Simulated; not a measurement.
Ionisation ladder of protactinium, from Pa LXVII to Pa LXXXVIII. Each ion is in the ground configuration listed by NIST, and IE = E(next ion) - E(this ion). Method: scalar-relativistic Kohn-Sham, LDA (Slater exchange, VWN5 correlation), spin-polarised, spherical densities, finite nucleus; open shells are filled with parallel spins first (spin-orbit coupling, left out, can overturn this in heavy ions); Fermi nuclear charge, rms radius 5.6995 fm; computed with a radial shooting solver on a logarithmic mesh with Libxc functionals.

| species | configuration | E (hartree) | IE, Delta-SCF (eV) | -e(HOMO) (eV) | HOMO | <r> HOMO (bohr) | IE, NIST (eV) | kind | error (eV) |
|---|---|---|---|---|---|---|---|---|---|
| Pa LXVII | [Ar] 3d7 | -22866.3815 | 7760.8 | 7681.1 | 3d down | 0.133 | 7690 | theory | +70.8 |
| Pa LXVIII | [Ar] 3d6 | -22581.1787 | 7929.9 | 7850.0 | 3d down | 0.132 | 7870 | theory | +59.9 |
| Pa LXIX | [Ar] 3d5 | -22289.7595 | 8146.3 | 8063.8 | 3d up | 0.131 | 8040 | theory | +106.3 |
| Pa LXX | [Ar] 3d4 | -21990.3870 | 8321.4 | 8238.4 | 3d up | 0.131 | 8410 | theory | -88.6 |
| Pa LXXI | [Ar] 3d3 | -21684.5795 | 8497.4 | 8413.9 | 3d up | 0.130 | 8590 | theory | -92.6 |
| Pa LXXII | [Ar] 3d2 | -21372.3044 | 8674.1 | 8590.3 | 3d up | 0.129 | 8780 | theory | -105.9 |
| Pa LXXIII | [Ar] 3d1 | -21053.5354 | 8851.3 | 8767.3 | 3d up | 0.128 | 8960 | theory | -108.7 |
| Pa LXXIV | [Ar] | -20728.2552 | 9727.1 | 9655.3 | 3p | 0.143 | 9460 | theory | +267.1 |
| Pa LXXV | [Ne] 3s2 3p5 | -20370.7901 | 9884.1 | 9812.6 | 3p down | 0.143 | 9620 | theory | +264.1 |
| Pa LXXVI | [Ne] 3s2 3p4 | -20007.5554 | 10038.8 | 9968.4 | 3p down | 0.142 | 9790 | theory | +248.8 |
| Pa LXXVII | [Ne] 3s2 3p3 | -19638.6369 | 10238.7 | 10164.4 | 3p up | 0.142 | 9950 | theory | +288.7 |
| Pa LXXVIII | [Ne] 3s2 3p2 | -19262.3714 | 10398.6 | 10324.6 | 3p up | 0.141 | 11100 | theory | -701.4 |
| Pa LXXIX | [Ne] 3s2 3p1 | -18880.2292 | 10556.1 | 10483.2 | 3p up | 0.140 | 11290 | theory | -733.9 |
| Pa LXXX | [Ne] 3s2 | -18492.3005 | 11697.9 | 11630.4 | 3s | 0.139 | 11660 | theory | +37.9 |
| Pa LXXXI | [Ne] 3s1 | -18062.4119 | 11872.7 | 11804.8 | 3s up | 0.139 | 11840 | theory | +32.7 |
| Pa LXXXII | [Ne] | -17626.0965 | 25641 | 25443 | 2p | 0.0532 | 24660 | theory | +981.3 |
| Pa LXXXIII | [He] 2s2 2p5 | -16683.7962 | 26066 | 25868 | 2p down | 0.0529 | 25080 | theory | +985.5 |
| Pa LXXXIV | [He] 2s2 2p4 | -15725.9065 | 26481 | 26289 | 2p down | 0.0527 | 25540 | theory | +941.4 |
| Pa LXXXV | [He] 2s2 2p3 | -14752.7319 | 27042 | 26835 | 2p up | 0.0523 | 25970 | theory | +1071.9 |
| Pa LXXXVI | [He] 2s2 2p2 | -13758.9593 | 27477 | 27271 | 2p up | 0.0521 | 30230 | theory | -2753.4 |
| Pa LXXXVII | [He] 2s2 2p1 | -12749.2141 | 27903 | 27702 | 2p up | 0.0518 | 30800 | theory | -2897.4 |
| Pa LXXXVIII | [He] 2s2 | -11723.8131 | 31594 | 31430 | 2s | 0.0563 | 31520 | theory | +73.7 |

Reference values: NIST Atomic Spectra Database (exp. = measured, semi-emp. = semi-empirical, theory = theoretical value adopted there). The ionisation energy per charge of the ion left behind rises most, in proportion, at Pa LXXXII ([Ne]), from 146.58 to 312.70 eV. Open shells are spherical and high-spin; term and fine-structure splittings are not resolved. Spin-orbit splitting is averaged out at the scalar-relativistic level.

Time and hardware: 23 timed runs behind this took 0.03 to 0.13 s of wall time each (median 0.1 s), on one thread (processor not recorded).
